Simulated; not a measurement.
Br₃In (SMILES [Br][In]([Br])[Br]), singlet, geometry from GFN2-xTB (such geometries of metal compounds can be far from the true shape) (all electrons, no relativity); PBE0/STO-3G.

This input is right and runs as meant.

Input for the program:
Input:
```yaml
crystal:
  periodic: [false, false, false]
  atoms:
    - {symbol: In, position_ang: [-0.00000000, -0.00000000, -0.00000000]}
    - {symbol: Br, position_ang: [-1.98881671, -1.48844692, -0.19430253]}
    - {symbol: Br, position_ang: [0.00646487, 2.22371074, -1.12413895]}
    - {symbol: Br, position_ang: [1.98235183, -0.73526381, 1.31844148]}
basis:
  gaussian:
    orbitals: STO-3G
hamiltonian:
  xc: pbe0
```

It converges to -13322.15886 Eh.

Edit:
```diff
   xc: pbe0
+total_charge: 1
```

Predict the outcome of the edited job.

The charge was typed as 1. The run ends without an error, but with the wrong result: -13321.87787 Eh against -13322.15886 Eh for the correct input (176.3 kcal/mol). Signs: <S^2> 0.75 in place of 0.00.

Edit:
Input:
```diff
 hamiltonian:
-  xc: pbe0
+  xc: pe0
```

Predict the outcome of the edited job.

The functional is misspelt as pe0. The program stops before any SCF cycle: `Error: YAML parse error: error: line 12 column 7: hamiltonian.xc: unknown variant 'pe0', expected one of 'lda', 'lda-pw', 'pw92', 'pbe', 'pbesol', 'rpbe', 'revpbe', 'blyp', 'pbe0', 'revpbe0', 'b3lyp', 'b3lyp5', 'hse06', 'wpbeh', 'hiss', 'lc_wpbe', 'cam_b3lyp',`.

Edit:
```diff
   xc: pbe0
+accuracy: tight
```

What happens when this is run?

accuracy has a value that isn't offered. The program stops before any SCF cycle: `Error: YAML parse error: error: line 13 column 1: unknown variant 'tight', expected one of low, medium, high`.

Edit:
```diff
   atoms:
-    - {symbol: In, position_ang: [-0.00000000, -0.00000000, -0.00000000]}
+    - {symbol: In, position: [-0.00000000, -0.00000000, -0.00000000]}
```

What does the program do after this edit?

position was typed without its unit. The program stops before any SCF cycle: `Error: invalid value for 'crystal.atoms': an atom of a molecule in open space has symbol and position_ang alone`.
